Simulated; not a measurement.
The numbers below are computed, except where a source is named.
Spin polarisation of the 6d1 shell in the thorium ion Th+. Start: [Rn] 6d(up 0.5, down 0.5) 7s2; electrons of 6d are moved from spin down to spin up, other shells keep equal spins. Code: a radial shooting solver on a logarithmic mesh with Libxc functionals. Model: scalar-relativistic Kohn-Sham, PBE, spin-polarised, spherical densities, point nucleus.

| moment (Bohr magnetons) | E - E(0) (eV) | e(6d up) (eV) | e(6d down) (eV) | 7s down minus up (eV) | 6p down minus up (eV) |
|---|---|---|---|---|---|
| 0 | 0.000 | -9.522 | -9.522 | 0.000 | 0.000 |
| 0.25 | -0.009 | -9.589 | -9.452 | 0.108 | 0.100 |
| 0.5 | -0.034 | -9.653 | -9.380 | 0.216 | 0.200 |
| 0.75 | -0.077 | -9.715 | -9.305 | 0.324 | 0.300 |
| 1 | -0.137 | -9.774 | -9.227 | 0.433 | 0.400 |

At moment 1 the spin-polarisation energy is -0.137 eV and the 6d exchange splitting 0.547 eV, that is 0.547 eV per Bohr magneton; E = -I m^2/4 would give I = 0.547 eV.

Cost: 5 timed runs behind this took 0.46 to 0.47 s of wall time each (median 0.47 s), on one thread (processor not recorded).
